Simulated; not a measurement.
Reactions of `BNC(=O)S`.

Program: an electronic-structure code. Geometries: PBE0-D4/def2-TZVP. ΔE: electronic, gas phase. CBS: MP2 limit from def2 TZ/QZ plus the TZ coupled-cluster correction, frozen cores. This one scheme is used for every species. One conformer a species, not always the lowest. Close contacts that the SMILES don't draw, and that count in the energies: O···B 1.66 Å in `BC(O)O`; B···O 1.72 Å in `BOC(B)O`.

(1) Order these by ΔE at CCSD(T)/CBS, lowest first. (Best estimate.)
A. `BNC(=O)S` + `[SiH3][SiH2]Cl` → `B[SiH2]Cl` + `O=C(S)N[SiH3]`
B. `BNC(=O)S` + `BC(O)O` → `BOC(B)O` + `NC(=O)S`
C. `BNC(=O)S` + NH₃ → `NC(=O)S` + `BN`
D. `BNC(=O)S` + `F[SiH2]C(F)[SiH3]` → `BC(F)[SiH2]F` + `O=C(S)N[SiH3]`
E. `BNC(=O)S` + `BS` → `BSB` + `NC(=O)S`
F. `BNC(=O)S` + `CO[SiH2]N` → `BN[SiH2]OC` + `NC(=O)S`

Largest T1 diagnostic: 0.016, for `BNC(=O)S`.

## Answers

(1) C (-0.17 eV), F (-0.06 eV), B (+0.06 eV), D (+0.44 eV), E (+0.61 eV), A (+0.98 eV).

Wall times of runs on species here: PBE0-D4/def2-TZVP vibrational analysis (11 runs), 7.5 s to 1.9 min each. They ran on 2 to 4 threads of various AMD EPYC, Arm Neoverse and Intel Xeon processors (where recorded). Some shared hosts; development build.
